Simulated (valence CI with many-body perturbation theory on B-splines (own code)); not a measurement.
At72+: electric-dipole lines

Calculated by valence CI with perturbative core correlation (CI+MBPT): three valence electrons over a frozen Dirac-Fock core [Ne], a basis of 11 s, 11 p, 9 d, 7 f, 5 g, 2 h, 1 i functions for each j, with the one-electron correlation potential Σ1, the two-electron term Σ2, the three-electron term Σ3, Breit, model QED; selected CI, second order for the rest (own B-spline code, finite nucleus).

The last digits are not significant, and no measured levels were compared; by estimate large intervals hold to a few tenths of a per cent, small ones and those within an open d or f shell to about a per cent.

Lines 151 to 200 of 257 in falling wavelength, among levels below 175.63 Ry, chosen from the strongest by gf and those to the six lowest levels. Wavelengths and rates use the calculated energies. Electric multipoles are in the length gauge, E1 and E2 with the static RPA response of the core. Weak lines are less certain than strong ones. Lines between different terms over intervals too small for the method are left out, as are lines whose strength nearly cancels. The highest levels of a list are the least certain.

Levels are named by their leading jj configuration (3d3/2^4 stands for four electrons in 3d with j = 3/2), which in mixed levels can hold well under half, so a name can repeat and another be missing. Letters in brackets count levels of one name in rising energy.

| λ vac (Å) | Upper | Lower | A (s⁻¹) | S (a.u.) |
| --- | --- | --- | --- | --- |
| 12.93 | (3p1/2 3p3/2 3d3/2) J=5/2 [b] | (3s 3p1/2 3d3/2) J=5/2 | 1.85e+12 | 1.18e-02 |
| 12.91 | (3p1/2 3p3/2^2) J=3/2 | (3s 3p1/2 3p3/2) J=3/2 [a] | 3.90e+12 | 1.66e-02 |
| 12.91 | (3s 3d3/2^2) J=5/2 | (3s 3p1/2 3d3/2) J=3/2 [b] | 1.12e+13 | 7.11e-02 |
| 12.88 | (3s 3p3/2 3d3/2) J=3/2 [a] | (3s 3p1/2 3p3/2) J=5/2 | 6.03e+11 | 2.55e-03 |
| 12.87 | (3s 3d3/2 3d5/2) J=5/2 [a] | (3s 3p1/2 3d5/2) J=7/2 | 1.05e+12 | 6.65e-03 |
| 12.84 | (3s 3d3/2 3d5/2) J=7/2 [a] | (3s 3p1/2 3d5/2) J=7/2 | 5.52e+12 | 4.62e-02 |
| 12.81 | (3p1/2 3p3/2 3d3/2) J=3/2 [b] | (3p1/2^2 3p3/2) J=3/2 | 2.85e+12 | 1.19e-02 |
| 12.79 | (3p1/2 3p3/2 3d3/2) J=5/2 [b] | (3p1/2^2 3p3/2) J=3/2 | 3.22e+12 | 1.99e-02 |
| 12.78 | (3s 3p3/2 3d3/2) J=3/2 [b] | (3s 3p1/2 3p3/2) J=1/2 | 4.59e+12 | 1.89e-02 |
| 12.77 | (3s 3p3/2 3d3/2) J=5/2 [a] | (3s 3p1/2 3p3/2) J=5/2 | 7.18e+12 | 4.43e-02 |
| 12.77 | (3s 3p3/2 3d3/2) J=7/2 | (3s 3p1/2 3p3/2) J=5/2 | 5.35e+12 | 4.40e-02 |
| 12.73 | (3p1/2 3p3/2 3d3/2) J=1/2 [b] | (3p1/2^2 3p3/2) J=3/2 | 3.94e+12 | 8.02e-03 |
| 12.73 | (3p1/2 3p3/2 3d5/2) J=3/2 [b] | (3s 3p1/2 3d5/2) J=5/2 [a] | 1.36e+12 | 5.53e-03 |
| 12.70 | (3s 3d3/2 3d5/2) J=5/2 [b] | (3s 3p1/2 3d5/2) J=3/2 | 3.47e+12 | 2.11e-02 |
| 12.66 | (3s 3p1/2 3d3/2) J=1/2 | (3s 3p1/2^2) J=1/2 | 7.52e+12 | 1.51e-02 |
| 12.66 | (3p1/2 3p3/2^2) J=1/2 | (3s 3p1/2 3p3/2) J=3/2 [a] | 2.67e+12 | 5.33e-03 |
| 12.65 | (3s 3d3/2 3d5/2) J=5/2 [b] | (3s 3p1/2 3d5/2) J=5/2 [b] | 5.30e+12 | 3.17e-02 |
| 12.64 | (3s 3d3/2 3d5/2) J=7/2 [b] | (3s 3p1/2 3d5/2) J=5/2 [b] | 6.23e+12 | 4.97e-02 |
| 12.63 | (3s 3d3/2 3d5/2) J=5/2 [a] | (3s 3p1/2 3d5/2) J=5/2 [a] | 4.37e+12 | 2.60e-02 |
| 12.62 | (3p1/2 3d3/2^2) J=1/2 | (3p1/2^2 3d3/2) J=3/2 | 5.85e+12 | 1.16e-02 |
| 12.62 | (3p1/2 3d3/2^2) J=3/2 | (3p1/2^2 3d3/2) J=3/2 | 1.12e+13 | 4.46e-02 |
| 12.61 | (3s 3d3/2^2) J=1/2 | (3s 3p1/2 3d3/2) J=3/2 [b] | 9.53e+12 | 1.89e-02 |
| 12.60 | (3s 3d3/2 3d5/2) J=3/2 [b] | (3s 3p1/2 3d5/2) J=3/2 | 6.49e+12 | 2.56e-02 |
| 12.60 | (3s 3p3/2 3d3/2) J=3/2 [b] | (3s 3p1/2 3p3/2) J=3/2 [b] | 7.15e+12 | 2.83e-02 |
| 12.60 | (3s 3d3/2 3d5/2) J=7/2 [a] | (3s 3p1/2 3d5/2) J=5/2 [a] | 2.02e+12 | 1.59e-02 |
| 12.60 | (3s 3d3/2 3d5/2) J=9/2 | (3s 3p1/2 3d5/2) J=7/2 | 8.39e+12 | 8.28e-02 |
| 12.60 | (3p1/2 3p3/2 3d3/2) J=3/2 [b] | (3s 3p1/2 3d3/2) J=3/2 [a] | 6.82e+12 | 2.69e-02 |
| 12.59 | (3s 3p3/2 3d3/2) J=3/2 [a] | (3s 3p1/2 3p3/2) J=3/2 [a] | 7.38e+12 | 2.91e-02 |
| 12.55 | (3s 3p3/2 3d3/2) J=1/2 [a] | (3s 3p1/2 3p3/2) J=3/2 [a] | 2.94e+12 | 5.74e-03 |
| 12.55 | (3s 3d3/2 3d5/2) J=3/2 [b] | (3s 3p1/2 3d5/2) J=5/2 [b] | 3.08e+12 | 1.20e-02 |
| 12.53 | (3s 3d3/2 3d5/2) J=3/2 [a] | (3s 3p1/2 3d5/2) J=5/2 [a] | 5.22e+12 | 2.03e-02 |
| 12.52 | (3p1/2 3p3/2 3d3/2) J=1/2 [b] | (3s 3p1/2 3d3/2) J=3/2 [a] | 1.78e+12 | 3.46e-03 |
| 12.52 | (3s 3p1/2 3d3/2) J=3/2 [b] | (3s 3p1/2^2) J=1/2 | 1.24e+13 | 4.81e-02 |
| 12.51 | (3s 3p3/2 3d3/2) J=1/2 [b] | (3s 3p1/2 3p3/2) J=1/2 | 8.21e+12 | 1.59e-02 |
| 12.49 | (3s 3d3/2 3d5/2) J=5/2 [b] | (3s 3p1/2 3d5/2) J=7/2 | 5.94e+11 | 3.43e-03 |
| 12.49 | (3s 3d3/2 3d5/2) J=7/2 [b] | (3s 3p1/2 3d5/2) J=7/2 | 4.51e+11 | 3.47e-03 |
| 12.49 | (3s^2 3d3/2) J=3/2 | (3s^2 3p1/2) J=1/2 | 1.30e+13 | 5.01e-02 |
| 12.49 | (3s 3p3/2 3d3/2) J=5/2 [a] | (3s 3p1/2 3p3/2) J=3/2 [a] | 1.94e+12 | 1.12e-02 |
| 12.47 | (3s 3d3/2 3d5/2) J=1/2 | (3s 3p1/2 3d5/2) J=3/2 | 1.09e+13 | 2.08e-02 |
| 12.47 | (3s 3d3/2^2) J=1/2 | (3s 3p1/2 3d3/2) J=1/2 | 7.70e+12 | 1.47e-02 |
| 12.44 | (3s 3d3/2^2) J=3/2 | (3p1/2^2 3p3/2) J=3/2 | 5.98e+12 | 2.27e-02 |
| 12.44 | (3s 3p3/2 3d3/2) J=5/2 [b] | (3s 3p1/2 3p3/2) J=3/2 [b] | 1.90e+12 | 1.08e-02 |
| 12.34 | (3s 3d3/2^2) J=5/2 | (3s 3p1/2 3d3/2) J=5/2 | 5.84e+12 | 3.25e-02 |
| 12.33 | (3s 3p3/2 3d3/2) J=1/2 [b] | (3s 3p1/2 3p3/2) J=3/2 [b] | 7.66e+10 | 1.42e-04 |
| 12.32 | (3s 3p3/2 3d3/2) J=3/2 [b] | (3s 3p1/2 3p3/2) J=5/2 | 6.28e+08 | 2.32e-06 |
| 12.27 | (3s 3d3/2 3d5/2) J=5/2 [b] | (3s 3p1/2 3d5/2) J=5/2 [a] | 6.69e+11 | 3.66e-03 |
| 12.23 | (3s 3d3/2^2) J=3/2 | (3s 3p1/2 3d3/2) J=3/2 [a] | 1.25e+12 | 4.50e-03 |
| 12.16 | (3s 3p3/2 3d3/2) J=5/2 [b] | (3s 3p1/2 3p3/2) J=5/2 | 1.20e+12 | 6.39e-03 |
| 12.05 | (3s 3p3/2 3d3/2) J=3/2 [b] | (3s 3p1/2 3p3/2) J=3/2 [a] | 1.99e+11 | 6.88e-04 |
| 11.90 | (3s 3p3/2 3d3/2) J=5/2 [b] | (3s 3p1/2 3p3/2) J=3/2 [a] | 5.20e+10 | 2.60e-04 |

Timing: the calculation behind this needed 85 s of wall time on one thread of Arm Neoverse V2. The host was shared with other jobs.
